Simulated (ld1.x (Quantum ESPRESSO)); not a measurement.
# Transferability test, TM potential for In

- Element: In
- Generator: ld1.x (Quantum ESPRESSO) 7.5
- Type: norm-conserving Troullier–Martins (Kleinman–Bylander form)
- Functional: Wu–Cohen
- Relativity: scalar-relativistic
- Frozen core: [Ar] 3d10
- Valence charge: 21
- Reference configuration: 4s2 4p6 4d10 5s2 5p1
- Partial waves: 4p (bound): rc 1.15 bohr; 4d (bound): rc 1.85 bohr; 4s (bound): rc 1.05 bohr
- Local potential: the s channel
- Core correction: Bessel-smoothed model core, default radius (core density twice the valence density)

Occupied shells without a wave of their own: 5p, 5s. They enter only through the test configuration that unscreens the potential, and ld1.x also counts them in the model core charge.

Energies are relative to the spin-unpolarised reference configuration 4s2 4p6 4d10 5s2 5p1; without spin polarisation the order of configurations can differ from experiment.

ld1.x takes every shell without a wave as core, so the model core holds the 5p, 5s electrons as well and exchange and correlation see them twice. This cancels in the reference configuration, but the file is broken for other ones, and its errors say nothing about a proper core correction.

| valence configuration | charge | ΔE all-electron (eV) | error AE − PS (meV) |
| --- | --- | --- | --- |
| 4s2 4p6 4d10 5s2 5p0 | +1 | 5.351 | -333 |
| 4s2 4p6 4d10 5s1 5p0 | +2 | 24.647 | -1468 |
| 4s2 4p6 4d10 5s0 5p0 | +3 | 52.918 | -3235 |
| 4s2 4p6 4d10 5s0 5p3 | 0 | 12.053 | -757 |
| 4s2 4p6 4d10 5s1 5p1 | +1 | 12.040 | -613 |
| 4s2 4p6 4d9 5s0 5p0 | +4 | 109.317 | -4241 |
| 4s2 4p6 4d9 5s2 5p1 | +1 | 25.081 | -24 |

Levels in the configuration 4s2 4p6 4d9 5s0 5p0:

| level | all-electron (eV) | pseudo (eV) |
| --- | --- | --- |
| 4s | -167.787 | -168.893 |
| 4p | -125.975 | -127.041 |
| 4d | -65.120 | -66.105 |

The potential misses its own reference levels by up to 0.4 eV.

Cost: the run behind this took 2.5 s of wall time on one thread (processor not recorded).
